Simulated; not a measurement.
Gas-phase electronic energies from the program, PBE0-D4/def2-TZVP geometries. CCSD(T)/CBS adds triple-zeta CCSD(T) − MP2 to the extrapolated MP2 energy (def2 sets, frozen cores). This one scheme is used for every species. Functionals use def2-TZVPP. B3LYP here is the variant with VWN-RPA as its local correlation; programs differ in this. For Ga outer-core shells are correlated without core-valence functions, which leaves a few kJ/mol of doubt a bond. Scalar relativity is left out up to krypton. One conformer a species, not always the lowest. Close contacts that the SMILES don't draw, and that count in the energies: Ga···Cl 2.78 Å in `Cl[SiH2][CH2][GaH2]`.

`Cl[SiH2][CH2][GaH2]` + `BC` → `CB[CH2][GaH2]` + `[SiH3]Cl`  (formal exchange of groups at a C–Si bond)

```tsv
level	ΔE (kJ/mol)
B3LYP-D4	-12.5
B2PLYP	-13.9
PBE	-15.7
HF/CBS(def2)	-16.5
```

Question: What does CCSD(T)/CBS give? (Estimate.)

Answer: The calculation gave: -8.7 kJ/mol. The listed levels differ from it by -3.8, -5.2, -7.0, -7.8 kJ/mol.

Largest T1 diagnostic among the species: 0.012.

The D4 term adds +6.0 kJ/mol with B3LYP and +3.0 kJ/mol with PBE0; it sums over pairs of atoms, weighted by their polarisabilities, and B3LYP, whose exchange is more repulsive, gets the larger term. In def2-TZVPP, CCSD(T) changes the Hartree–Fock value by +6.1 kJ/mol (the triples alone add +1.3 kJ/mol) and MP2 changes it by +8.0 kJ/mol.

CCSD(T)/CBS has its own doubt, a few kJ/mol and more with outer-core shells, so smaller differences from it don't rank the levels.

Wall times of runs on species here (5 to 12 atoms): PBE0-D4/def2-TZVPP single point (4 runs), 1.1 to 4 s each on 2 to 4 threads; B3LYP-D4/def2-TZVPP single point (4 runs), 1.6 to 6 s each on 2 to 4 threads; PBE0-D4/def2-TZVP vibrational analysis (2 runs), 13 to 38 s each on 2 threads; CCSD(T)/def2-TZVPP single point (4 runs), 2.6 s to 2.9 min each on 2 to 4 threads. They ran on Arm Neoverse V1 or Arm Neoverse V2 (where recorded). Some hosts were shared, and the program was a development build.
